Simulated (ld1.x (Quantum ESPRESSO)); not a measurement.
**vanadium: excitation energies, all-electron against RRKJ**

vanadium (V), norm-conserving RRKJ (Kleinman–Bylander form), made with ld1.x (Quantum ESPRESSO) 7.5 (PBEsol, scalar-relativistic). Core [Ne], reference 3s2 3p6 3d3 4s2 4p0. Waves: 3s (bound): rc 1.25 bohr; 3p (bound): rc 1.45 bohr; 3d (bound): rc 1.10 bohr. Local part: all-electron potential smoothed inside 1.20 bohr (lloc = -1). Core correction: a·sin(br)/r model core inside 1.10 bohr. rho0 = 0.02.

Occupied shells without a wave of their own: 4s. They enter only through the test configuration that unscreens the potential, and ld1.x also counts them in the model core charge.

Energies are relative to the spin-unpolarised reference configuration 3s2 3p6 3d3 4s2 4p0; without spin polarisation the order of configurations can differ from experiment.

ld1.x takes every shell without a wave as core, so the model core holds the 4s electrons as well and exchange and correlation see them twice. This cancels in the reference configuration, but the file is broken for other ones, and its errors say nothing about a proper core correction.

```
valence configuration  charge  ΔE all-electron (eV)  error AE − PS (meV)
  3s2 3p6 3d3 4s1 4p0      +1                 7.750                 -176
  3s2 3p6 3d3 4s0 4p0      +2                21.953                 -864
  3s2 3p6 3d2 4s0 4p0      +3                50.802                -1208
  3s2 3p6 3d2 4s2 4p1       0                 5.803                  -28
  3s2 3p6 3d2 4s2 4p0      +1                10.996                  -42
  3s2 3p6 3d4 4s0 4p0      +1                 7.164                 -421
  3s2 3p6 3d3 4s1 4p1       0                 3.368                  -37
```

Levels in the configuration 3s2 3p6 3d3 4s1 4p0:

| level | all-electron (eV) | pseudo (eV) |
| --- | --- | --- |
| 3s | -77.642 | -77.823 |
| 3p | -51.564 | -51.738 |
| 3d | -12.654 | -12.844 |
| 4s | -10.902 | -11.283 |

ld1.x printed “convergence not achieved” for 1 of the counted tests; its residual had stalled under 1e-8, short of the target of 1e-14.

The run behind this took 2.3 s of wall time on one thread (processor not recorded).
